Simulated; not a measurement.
Coupled-cluster diagnostics for the cluster SeS4⁺.

Geometry of the doublet (PBE-D4/def2-SVP):

```xyz
5

S    -1.331    1.402    0.674
S     0.435   -1.483   -0.377
S     0.916   -0.375    1.275
S     1.787    0.154   -0.602
Se   -1.808    0.303   -0.970
```

Correlated methods freeze 29 core orbitals; core or outer-core shells of Se are correlated, in sets that lack core-valence functions. In CCSD on the charge 1 doublet the largest single amplitude is 0.20, so its Hartree–Fock determinant may place the open shell otherwise than the density functionals do. Another isomer (doublet) lies 1.08 eV lower at PBE0-D4/def2-TZVP; other spin states weren't run for this one.

Q: Estimate the CCSD(T) correlation energy, the shares of MP2 and (T), T1 and the reference's ⟨S²⟩ for: charge 1, doublet, own geometry in def2-SVP; and the rough time on 4 threads of Arm Neoverse V1 on a shared host.

A: 
```
                          state     basis  correlation (eV)  MP2 share (%)  (T) share (%)     T1  ⟨S²⟩ (pure)  wall time                                          remarks
charge 1, doublet, own geometry  def2-SVP           -22.469           88.9            4.8  0.048  1.25 (0.75)       18 s  large T1 (0.048), spin-contaminated (⟨S²⟩ 1.25)
```
Customary marks for T1 are 0.02 (closed shells), 0.045 (open shells) and about 0.05 (3d metals). T1 exceeds 0.02 in 1 of 1 rows and 0.045 in 1; the higher it lies, the less the single-reference result can be trusted.
